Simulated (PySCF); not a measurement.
Excitations are Tamm–Dancoff values on a coarser integration grid. The basis has no diffuse functions, so Rydberg states are missing or too high.

C2H4Si2 (charge 0, multiplicity 1)

Method: B3LYP-D3(BJ)/def2-TZVP // PBE0-D4/def2-TZVP in PySCF. In this run the bonds changed from the drawn structure [SiH2]=[Si]1C=C1.

HOMO: -5.94 eV
dipole moment: 0.99 D
LUMO: -2.12 eV
HOMO–LUMO gap: 3.83 eV
S1 excitation (TDA): 2.86 eV
S1 oscillator strength: 0.008
brightest of the four lowest singlets (TDA): 5.14 eV
T1 excitation (TDA): 1.99 eV
S1–T1 gap (TDA): 0.87 eV
vertical ionisation energy (Delta-SCF): 8.07 eV
total energy: -657.6138 Ha
cost: roughly 70 core-seconds

```xyz
8

Si     1.0785     0.5353    -0.3115
Si     0.7241    -1.6884     0.4145
C     -0.6440     0.3025     0.3485
C     -0.9343    -0.9935     0.0129
H      1.9617     1.5401     0.3436
H      1.0471     0.7884    -1.7723
H     -1.3110     0.9516     0.9183
H     -1.9311    -1.4289     0.0339
```
Charge 0, spin multiplicity 1.
